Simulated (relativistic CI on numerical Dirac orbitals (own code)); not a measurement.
## Radial parameters of Mc¹⁰⁵⁺

Computed by Dirac-Coulomb-Breit CI, separate exchange-only KLI orbitals for each configuration, a model potential for QED, unscaled Slater integrals (own radial code, finite nucleus).

Slater integrals F^k, G^k are unscaled and averaged over j, outside the closed core 1s2; ζ comes from projecting the Hamiltonian with its Breit term on Σ l·s of the shell.

- 2s2 2p5 3s: ζ(2p) = 6.9079e+07, G^1(2p,3s) = 300500 cm⁻¹; <r>(2p) = 0.03776, <r^2>(2p) = 0.001816, <r>(3s) = 0.095, <r^2>(3s) = 0.01049 (bohr units).
- 2s2 2p5 3p: ζ(2p) = 6.9101e+07, F^2(2p,3p) = 706170, G^0(2p,3p) = 342550, G^2(2p,3p) = 326300, ζ(3p) = 1.9636e+07 cm⁻¹; <r>(2p) = 0.03776, <r^2>(2p) = 0.001817, <r>(3p) = 0.1002, <r^2>(3p) = 0.01187 (bohr units).
- 2s2 2p5 3d: ζ(2p) = 6.9166e+07, F^2(2p,3d) = 794790, G^1(2p,3d) = 711820, G^3(2p,3d) = 409280, ζ(3d) = 2.1123e+06 cm⁻¹; <r>(2p) = 0.03776, <r^2>(2p) = 0.001816, <r>(3d) = 0.09287, <r^2>(3d) = 0.00996 (bohr units).

Averages of the first 10 configurations, taken without configuration mixing, which lowers the lowest level and can move excited configurations by several eV; other configurations of the list can lie among them:

```
Configuration  Parity  States  Average energy above the lowest level (eV)
      2s2 2p6    even       1                                         4.0
   2s2 2p5 3s     odd      12                                     23261.8
   2s2 2p5 3p    even      36                                     25973.1
   2s2 2p5 3d     odd      60                                     27867.5
    2s 2p6 3s    even       4                                     32725.7
   2s2 2p5 4s     odd      12                                     33713.4
   2s2 2p5 4p    even      36                                     34813.5
  2s2 2p4 3s2    even      15                                     46748.6
    2s 2p6 3p     odd      12                                     35421.6
   2s2 2p5 4d     odd      60                                     35585.9
```

Time and hardware: the calculation behind this needed 2.4 s on one thread (processor not recorded).
